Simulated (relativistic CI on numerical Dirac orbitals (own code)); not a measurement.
No⁶²⁺: sensitivity of the levels to the model

Base calculation: Dirac-Coulomb-Breit CI, separate exchange-only KLI orbitals for each configuration, model QED (radiative potential, 1s self-energy scaled to tabulated hydrogen-like ionisation energies), unscaled Slater integrals.

Configuration list (outside the closed core [Ar] 3d10): 4s2 4p6 4d4, 4s2 4p6 4d3 4f, 4s2 4p5 4d5, 4s 4p6 4d5, 4s 4p6 4d4 4f, 4s2 4p6 4d2 4f 5s, 4s2 4p6 4d3 5s, 4s2 4p6 4d3 5p, 4s2 4p6 4d3 5d, 4s2 4p6 4d2 5s 5p, 4s2 4p6 4d3 5g, 4p6 4d6, 4p5 4d7, 4s2 4p6 4d2 5s2, 4s2 4p6 4d 4f 5s2, 4s 4p6 4d2 4f 5s2, 4s2 4p6 4d 5s2 5p. Double excitations out of closed p, d and f shells are left out; levels of such configurations are missing from the list, as are those of other unlisted configurations, and high levels can miss mixing partners.

Variants: (1) only the first 3 configurations. Shifts of the energy above 4s2 4p6 4d4 3P_0, in cm⁻¹, for the lowest level and the first level of each name with at least 55 % of one term (blank where a level changes its place among those of its configuration and J or its character, or is not in the variant):

| Level | Base | Δ(1) |
| --- | --- | --- |
| 4s2 4p6 4d4 3P_0 | 0 | 0 |
| 4s2 4p6 4d4 5D_0 | 1541019 | -101 |
| 4s2 4p6 4d4 3H_5 | 1588533 | -1026 |
| 4s2 4p6 4d4 1I_6 | 1606758 | -1378 |
| 4s2 4p6 4d4 1S_0 | 1900086 | +2700 |
| 4s2 4p6 4d4 3G_5 | 2396155 | -445 |
| 4s2 4p6 4d4 3H_6 | 2400315 | -1427 |
| 4s2 4p6 4d4 3P_1 | 2521562 | +1966 |
| 4s2 4p6 4d4 1G_4 | 2526725 | +656 |

At this charge energies of transitions that change n are usually good to better than 1 %, and those within a shell (Δn = 0) to a few per cent.

Ionisation energy from the two ground configurations alone: base 4233.62 eV. The NIST ASD value (theoretical) is 4234 eV.

LS names give the leading component of a level, which can be under half, so a name can repeat, a term be missing and a line seem to break the LS rules.

Timing: of two timed runs behind this, the shorter took 0.29 s of wall time and the longer 1.5 s, on one thread of Arm Neoverse V2. The hosts were shared, so the times are rough.
